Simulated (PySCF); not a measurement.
**Vertical ionisation of several complexes**

Computed with PySCF 2.14.0, r2SCAN, def2-SVP on the ligands and scalar-relativistic core potentials on the metal (def2; Stuttgart 1997 for actinides; CRENBL for Ra), no spin-orbit coupling, vacuum. One electron is taken off at the relaxed geometry; the lower of the one or two spin states computed is given. Charges are Mulliken's.

| compound | state | point group | M–first ligand (Å) | ionisation energy (eV) | −ε(HOMO) (eV) | state after | change of charge on M (e) | spin on M after (e) |
| --- | --- | --- | --- | --- | --- | --- | --- | --- |
| Tl(CCH) | singlet | C∞v | 2.316 | 9.07 | 6.21 | doublet | 0.57 | 0.40 |
| At(CH3)2(OH) | singlet | Cs | 2.386 | 7.75 | 5.03 | doublet | 0.09 | -0.08 |
| Pt(H2S)2 | singlet | C2 | 2.239 | 7.79 | 4.46 | doublet | 0.63 | 1.03 |
| ThO2(N2)4 | singlet | D4h | 1.919 | 7.09 | 4.40 | doublet | 0.61 | 0.30 |
| Hf(SH)4 | singlet | S4 | 2.436 | 9.31 | 7.00 | doublet | 0.08 | -0.12 |

(1) What follows for compound ThO2(CO)5, state singlet, point group D5h, M–first ligand (Å) 1.933?

One start shape was tried for each compound. Distances are means of the shortest metal–ligand contacts. Small gap, closed shell not tested for a spin-broken solution: ThO2(CO)5, ThO2(N2)4. Open shells may have lower solutions than those found. Not shown here to be minima: Tl(CCH), At(CH3)2(OH), Pt(H2S)2, ThO2(CO)5, ThO2(N2)4, Hf(SH)4. Where the spin on M lies well between 0 and 1 the hole is shared, which such functionals overdo.

Answers

(1) ionisation energy (eV): 6.96, −ε(HOMO) (eV): 4.56, state after: doublet, change of charge on M (e): 0.51, spin on M after (e): 0.29.

Run times: 18 timed runs behind this (inputs of 4 to 13 atoms) needed 1.8 s to 4.4 min of wall time each (median 46 s), on 2 to 4 threads of Arm Neoverse V1 or Arm Neoverse V2. The hosts were shared with other jobs.
